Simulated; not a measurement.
A set of 12 reactions (redistribution), with CCSD(T)/CBS values in kJ/mol:

```
                                                                                            reaction      ΔE
`[CH3][Al]([OH])[O][SiH3]` + `O[CH2][In]([F])[F]` → `[OH][Al]([OH])[O][SiH3]` + `C[CH2][In]([F])[F]`  -197.7
                                                 `CO[Si]F` + `NB(F)[SeH]` → `CO[Si]N` + `FB(F)[SeH]`    51.7
                     `[CH3][Al]([CH3])[SeH]` + `ClB(Cl)Cl` → `ClB(Cl)[SeH]` + `[CH3][Al]([CH3])[Cl]`   -34.3
                             `BN[SiH2]F` + `O[SiH](F)[O][GeH3]` → `B[O][GeH3]` + `O[SiH](F)N[SiH2]F`    49.1
                                     `O[SiH](F)[SiH2]F` + `BCB(C)C` → `BC[SiH](O)F` + `CB(C)[SiH2]F`    -5.0
                                           `C#C[SiH2]CCl` + `[SiH3]OP` → `P[SiH2]CCl` + `C#CO[SiH3]`    96.8
                     `[SiH3][CH2][AlH][Br]` + `CCO[SiH2]Cl` → `[SiH3]CO[SiH2]Cl` + `C[CH2][AlH][Br]`    58.5
                                               `B[AsH2]` + `CS[S][GeH3]` → `[GeH3][S]S[AsH2]` + `BC`   -39.5
                 `[NH2][Hf]([NH2])([NH2])[F]` + `F[SiH2]F` → `[NH2][Hf]([NH2])([F])[F]` + `N[SiH2]F`   -34.4
                          `C#[C][AlH][OH]` + `F[SiH]([SiH3])S` → `C#[C][AlH2]` + `O[Si](F)([SiH3])S`    34.4
                       `F[SiH2][TeH]` + `C[SiH2]C1=C[SiH2]1` → `F[SiH2]C1=C[SiH2]1` + `C[SiH2][TeH]`    -6.5
                       `OB(O[SiH3])O[SiH3]` + `[OH][Cd][Br]` → `OB(Br)O[SiH3]` + `[OH][Cd][O][SiH3]`   157.0
```

Gas-phase electronic energies from the program, PBE0-D4/def2-TZVP geometries. CCSD(T)/CBS is the MP2 limit (def2-TZVPP, def2-QZVPP) plus CCSD(T) − MP2 in def2-TZVPP, frozen cores. This one scheme is used for every species. DFT in def2-TZVPP. def2 core potentials past Kr. For As, Br, Cd, Ge, Hf, In, Se, Te outer-core shells are correlated without core-valence functions, which leaves a few kJ/mol of doubt a bond. Scalar relativity is left out up to krypton. Each species was taken in one conformer, which may not be the lowest.

Problem. Give the mean, mean absolute and largest difference (level minus CCSD(T)/CBS, kJ/mol) for: PBE-D4, r2SCAN-D4, PBE0-D4, ωB97X-V, ωB97M-V, B2PLYP, PBE, r2SCAN, PBE0, HF/def2-TZVPP, MP2/def2-TZVPP, SCS-MP2/def2-TZVPP, CCSD/def2-TZVPP, HF/def2-QZVPP. (An estimate is asked.)

Solution. The calculation gave: 
```csv
level,mean,mean absolute,largest
PBE-D4,-2.4,10.2,-33.7
r2SCAN-D4,-1.2,5.3,18.3
PBE0-D4,-1.7,6.8,-27.9
ωB97X-V,-1.3,3.9,-12.1
ωB97M-V,-0.6,4.3,11.4
B2PLYP,-0.5,2.5,-6.5
PBE,-2.1,10.3,32.8
r2SCAN,-1.2,5.3,18.2
PBE0,-1.5,6.3,-26.9
HF/def2-TZVPP,2.1,8.2,37.9
MP2/def2-TZVPP,-1.6,2.7,-14.1
SCS-MP2/def2-TZVPP,-0.9,2.9,-11.4
CCSD/def2-TZVPP,-0.4,1.2,-3.0
HF/def2-QZVPP,2.4,8.2,37.4
```

The largest T1 diagnostic in the set is 0.016, for `O[CH2][In]([F])[F]` (customary mark 0.02).

CCSD(T)/CBS is a level of theory with its own doubt, and the functionals carry their triple-zeta basis error, so these figures describe this set and don't rank the functionals.

Wall times of runs on species here (4 to 15 atoms): PBE-D4/def2-TZVPP single point (48 runs), 0.55 to 5 s each on 2 to 4 threads, plus one NVIDIA H100 GPU for 2 of the runs; r2SCAN-D4/def2-TZVPP single point (48 runs), 1.1 to 9.5 s each on 2 to 4 threads, plus one NVIDIA H100 GPU for 2 of the runs; wB97X-V/def2-TZVPP single point (48 runs), 1.4 to 15 s each on 2 to 4 threads, plus one NVIDIA H100 GPU for 2 of the runs; MP2/def2-QZVPP single point (44 runs), 3.3 to 43 s each on 2 to 4 threads, plus one NVIDIA H100 GPU for 5 of the runs; PBE0-D4/def2-TZVP relaxation (48 runs), 2.6 s to 3.7 min each on 2 to 4 threads, plus one NVIDIA H100 GPU for 5 of the runs; PBE0-D4/def2-TZVP vibrational analysis (38 runs), 4.1 s to 5.2 min each on 2 to 4 threads, plus one NVIDIA H100 GPU for 2 of the runs. They ran on various AMD EPYC, Arm Neoverse and Intel Xeon processors (where recorded). Some hosts and some GPUs were shared, so the times are rough. The program was a development build.
